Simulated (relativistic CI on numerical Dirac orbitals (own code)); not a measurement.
**One change at a time: Ds⁸⁺**

Base calculation: Dirac-Coulomb-Breit CI, separate exchange-only KLI orbitals for each configuration, model QED (radiative potential, 1s self-energy scaled to tabulated hydrogen-like ionisation energies), unscaled Slater integrals.

CI space (outside the closed core [Xe] 4f14 5d10 5f14 6s2): 6p6 6d2, 6p6 6d 7s, 6p6 7s2, 6p6 6d 6f, 6p6 6d 7p, 6p6 7s 7p, 6p5 6d3, 6p6 6f2, 6p6 6f 7s, 6p6 7p2, 6p6 6d 6g, 6p6 6d 7d, 6p6 6d 8s, 6p6 5g 7s, 6p6 6f 7p. Double excitations out of closed p, d and f shells are left out; levels of such configurations are missing from the list, as are those of other unlisted configurations, and high levels can miss mixing partners.

The lowest level and the first level of each name with at least 55 % of one term (blank where a level has no safe partner in the second run):

```
          Level  Base (cm⁻¹)  Shift (cm⁻¹)
   6p6 6d2 3F_2            0             0
   6p6 6d2 3P_0        20033         -1741
   6p6 6d2 3F_3        26865          +185
   6p6 6d2 3P_1        40309         -1119
   6p6 6d2 1S_0        91313         -3253
 6p6 6d 7s 3D_1       112708          -368
 6p6 6d 7s 3D_2       116788          -666
 6p6 6d 7s 3D_3       142569          -249
 6p6 6d 7s 1D_2       153358         -1473
6p6 6d 7p 3F°_2       208446          +223
6p6 6d 7p 3D°_1       216165          -273
   6p6 7s2 1S_0       236405          -284
6p6 6d 7p 3P°_0       299554          -772
6p6 7s 7p 3P°_0       319642          +135
```

At this charge configurations can still be misplaced by up to about 7 % of their energy. Terms inside the open d or f shell come out 10 to 20 % too wide with unscaled integrals. Levels and lines within the n = 5 or 6 shells can be off by up to 10 % or somewhat more, and those that change n by about 2 %, since core polarisation is missing.

(1) One thing was changed in a second run, which moved the levels as shown. Which?
A. one mean potential for all configurations
B. configuration mixing switched off
C. valence Slater integrals scaled by 0.9
D. Breit term removed
E. QED terms removed
F. only the first 3 configurations

Results:

(1) C. Valence Slater integrals scaled by 0.9. Scaling acts on the splittings between terms and on the mixing, and leaves the fine structure of pure LS terms nearly alone; in jj coupling it moves the levels of one term differently.

LS names give the leading component of a level, which can be under half, so a name can repeat, a term be missing and a line seem to break the LS rules.

Time and hardware: two timed runs behind this took 2.2 s of wall time each, on one thread of Arm Neoverse V1. The hosts were shared with other jobs.
